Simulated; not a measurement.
The numbers below are computed, except where a source is named.
All-electron atom: the dubnium ion Db4+ in [Hg] 5f14 6p5 6d1 6f1 (not the ground configuration). Code: a radial shooting solver on a logarithmic mesh with Libxc functionals. Model: Dirac Kohn-Sham, LDA (Slater exchange, Perdew-Zunger correlation), spin-unpolarised, spherical densities, point nucleus; open shells are shared between the two j in proportion to 2j + 1.

Spin-orbit splittings of the eigenvalues, e(l+1/2) - e(l-1/2), with zeta = 2 splitting/(2l+1) and mean radii in bohr:

shell  occ.  splitting (eV)  zeta (eV)  <r> j=l-1/2  <r> j=l+1/2
2p        6            7586       5057      0.03590      0.04811
3p        6            1808       1205       0.1111       0.1329
3d       10           331.7      132.7       0.1136       0.1198
4p        6           501.6      334.4       0.2531       0.2939
4d       10           85.84      34.34       0.2863       0.2976
4f       14           24.52      7.006       0.2782       0.2835
5p        6           136.4      90.94       0.5277       0.6119
5d       10           19.79      7.916       0.6596       0.6870
5f       14           3.409     0.9741       0.8745       0.8977
6p        5           24.37      16.25        1.197        1.426
6d        1           2.150     0.8598        1.831        1.913
6f        1          0.1665    0.04758        3.377        3.418

The run behind this took 0.24 s of wall time on one thread (processor not recorded).
